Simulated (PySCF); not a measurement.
Screening by computed properties: pick the candidate that meets the target.

Each SMILES stands for a single optimised conformer of the isolated species, non-relativistic unless stated; the electronic structure was computed with PySCF and density fitting.

Dipoles, sizes and rotational constants follow the conformer. The torsions of the flexible species, by atom-mapped SMILES:
- `[CH2:1]=[N:2]/[C:3]([Cl:4])=[CH:5]/[C:6]([F:7])([F:8])[F:9]`: C1–N2–C3–Cl4 7°, C3–C5–C6–F7 -60°
- `[CH2:1]=[CH:2][C:3]1=[CH:4][P@@:5]([CH3:6])(=[S:7])[CH:8]=[C:9]1[CH3:10]`: C1–C2–C3–C4 -144°
- `[CH2:1]=[CH:2][P@@:3](=[O:4])([C:5]#[C:6][CH3:7])[CH2:8][CH3:9]`: C1–C2–P3–O4 4°, C2–P3–C8–C9 72°
- `[CH2:1]=[CH:2]/[CH:3]=[C:4](/[C:5]#[N:6])[NH:7][CH:8]=[O:9]`: C1–C2–C3–C4 180°, C3–C4–N7–C8 180°, C4–N7–C8–O9 0°
- `[CH2:1]=[C:2]1[C:3]([F:4])=[C:5]1[N:6]([CH3:7])[CH3:8]`: C3–C5–N6–C7 176°
- `[O:1]=[C:2]([C:3]([F:4])([F:5])[F:6])[C@@:7]1([F:8])[CH2:9][O:10]1`: O1–C2–C3–F4 119°, O1–C2–C7–F8 178°

The conformers of `C=C[Si@H](O)[SiH2]CN=C` aren't listed.

Problem. Wanted: HOMO–LUMO gap between 6.5 eV and 6.8 eV (PBE0/pcSseg-1) and HOMO energy below -7 eV (PBE0/pcSseg-1), at GFN2-xTB geometries. Which candidate meets both?
A. `C=CC1=C[P@@](C)(=S)C=C1C`
B. `O=C(C(F)(F)F)[C@@]1(F)CO1`
C. `C=C[Si@H](O)[SiH2]CN=C`
D. `O=CN/C(=C\C=C)C#N`
E. `C=C1C(F)=C1N(C)C`
F. `C(C)[P@](C#CC)(C=C)=O`
G. `C=N/C(Cl)=C/C(F)(F)F`

Solution. C. Computed values:
```
                  species  HOMO–LUMO gap  HOMO energy
 C=CC1=C[P@@](C)(=S)C=C1C        4.03 eV     -6.21 eV
        O=CN/C(=C\C=C)C#N        4.70 eV     -6.91 eV
     C=N/C(Cl)=C/C(F)(F)F        5.59 eV     -8.06 eV
         C=C1C(F)=C1N(C)C        6.12 eV     -5.17 eV
O=C(C(F)(F)F)[C@@]1(F)CO1        6.32 eV     -8.91 eV
   C=C[Si@H](O)[SiH2]CN=C        6.58 eV     -7.36 eV
    C(C)[P@](C#CC)(C=C)=O        6.92 eV     -7.58 eV
```

Run times: 7 timed runs behind this (PBE0/pcSseg-1 NMR shielding; inputs of 12 to 21 atoms) took 19 to 52 s of wall time each (median 44 s), on one thread of various AMD EPYC and Arm Neoverse processors (where recorded). Some hosts were shared, so the times are rough.
